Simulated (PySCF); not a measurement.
**Ions at one geometry of [Ac(MeCN)]3+**

PySCF 2.14.0, RKS PBE0, Ac Stuttgart RSC 1997 with ECP60, N def2-SVP, C def2-SVP, H def2-SVP; non-relativistic Hamiltonian with scalar-relativistic core potentials where named; density fitting; no spin-orbit coupling; singlets restricted, open shells unrestricted. The geometry is relaxed for charge +3, singlet, vacuum:

```xyz
7

Ac    0.0000    0.0000   -0.3311
N     0.0000    0.0000    2.0211
C    -0.0001    0.0000    3.2020
C    -0.0001    0.0000    4.6117
H    -1.0464    0.0000    4.9885
H     0.5231   -0.9062    4.9885
H     0.5231    0.9061    4.9885
```

Energies count from the relaxed state; an electron taken off or put on is at rest in vacuum. Charges and spins are Mulliken's.

```
                     state  energy (eV)  spin squared  charge on Ac1 (e)  spin on Ac1 (e)  dipole about the centre of mass (D)
charge +3, singlet, vacuum         0.00          0.00               2.45             0.00                                 6.59
charge +4, doublet, vacuum        25.64          0.77               2.69             0.00                                20.48
```

**Question.** What does the state charge +2, doublet, vacuum give?

**Answer.** energy (eV) -15.12, spin squared 0.75, charge on Ac1 (e) 1.59, spin on Ac1 (e) 1.01, dipole about the centre of mass (D) 6.60.

With an electron taken off (doublet) the charges change, summed by element, by Ac +0.24 e, N +0.19 e, C +0.21 e, H +0.36 e. The vertical ionisation energy is 25.64 eV, against −ε(HOMO) = 23.30 eV of the relaxed state. The level lies 2.3 eV too high, as is usual for semilocal functionals and global hybrids, which keep a self-interaction error.

With an electron put on (doublet) the charges change, summed by element, by Ac -0.87 e, N +0.05 e, C -0.09 e, H -0.10 e. The vertical electron affinity is 15.12 eV, against −ε(LUMO) = 16.78 eV of the relaxed state.

Open shells may have lower solutions than those found.

Time and hardware: 5 timed runs behind this (inputs of 7 atoms) needed 6.7 s to 2.2 min of wall time each (median 29 s), on 4 threads of Arm Neoverse N1. The hosts were shared with other jobs, which can slow a run.
